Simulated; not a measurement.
Basis-set series for `CC[O][GeH]([F])[F]`. Total charge 0; spin multiplicity 1. Geometry: relaxed with PBE0-D4/def2-TZVP. It is one conformer, not always the lowest.

```json
{"functional": "PBE0-D4", "basis": "def2-SVP", "functions": "132", "energy (Eh)": "-2430.66818", "HOMO (eV)": "-8.58", "LUMO (eV)": "0.38"}
{"functional": "PBE0-D4", "basis": "def2-TZVPP", "functions": "287", "energy (Eh)": "-2431.36462", "HOMO (eV)": "-8.65", "LUMO (eV)": "0.17"}
{"functional": "ωB97M-V", "basis": "def2-SVP", "functions": "132", "energy (Eh)": "-2431.05148", "HOMO (eV)": "-10.97", "LUMO (eV)": "2.48"}
{"functional": "ωB97M-V", "basis": "def2-TZVPP", "functions": "287", "energy (Eh)": "-2431.75932", "HOMO (eV)": "-11.06", "LUMO (eV)": "2.17"}
```

(1) Give the rows for def2-QZVPP. (Estimate.)

Answers

(1) The program gave:
| functional | basis | functions | energy (Eh) | HOMO (eV) | LUMO (eV) |
| --- | --- | --- | --- | --- | --- |
| PBE0-D4 | def2-QZVPP | 554 | -2431.43080 | -8.68 | 0.01 |
| ωB97M-V | def2-QZVPP | 554 | -2431.82311 | -11.10 | 1.69 |

Positive LUMOs are unbound and depend on the basis. Scalar relativity is left out up to krypton.

Wall-clock times of runs on this molecule (12 atoms): wB97M-V/def2-SVP single point, 13 s; PBE0-D4/def2-QZVPP single point, 21 s; wB97M-V/def2-QZVPP single point, 23 s; PBE0-D4/def2-TZVP vibrational analysis, 2.6 min. They ran on one NVIDIA H100 GPU, with 2 threads (processor not recorded). Some GPUs were shared, so the times are rough. The program was a development build.
